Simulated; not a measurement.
Reactions of C2H7NSi, SMILES `CC[Si]N`.

Gas-phase electronic energies from the program, PBE0-D4/def2-TZVP geometries. CBS: MP2 limit from def2 TZ/QZ plus the TZ coupled-cluster correction, frozen cores. This one scheme is used for every species. DFT in def2-TZVPP. For Br, Ge outer-core shells are correlated without core-valence functions, which leaves a few kJ/mol of doubt a bond. Scalar relativity is left out up to krypton. Each species was taken in one conformer, which may not be the lowest.

```tsv
reaction	ωB97X-V (kJ/mol)	B2PLYP (kJ/mol)
`CC[Si]N` + H₂ → `C[Si]N` + CH₄	-79	-86
`CC[Si]N` + `CCSS` → `CCSSCC` + `N[SiH]`	22	23
`CC[Si]N` → `CN(C)[SiH]`	84	84
`CC[Si]N` + `[GeH3][SiH]1BO1` → `CB1O[SiH]1[GeH3]` + `C[Si]N`	-68	-72
`CC[Si]N` + HBr → `N[Si]Br` + `CC`	-151	-158
```

Q: Give the CCSD(T)/CBS values in the same order. (Estimate.)

A: Computed: -78, 23, 88, -68, -151 kJ/mol.

Largest T1 diagnostic: 0.015, for `[GeH3][SiH]1BO1`.

Wall-clock times of runs on species here: PBE0-D4/def2-TZVP vibrational analysis (12 runs), 0.15 s to 4.2 min each. They ran on 2 to 4 threads of various AMD EPYC and Arm Neoverse processors (where recorded), plus one NVIDIA H100 GPU for one of the runs. Some shared hosts and GPUs; development build.
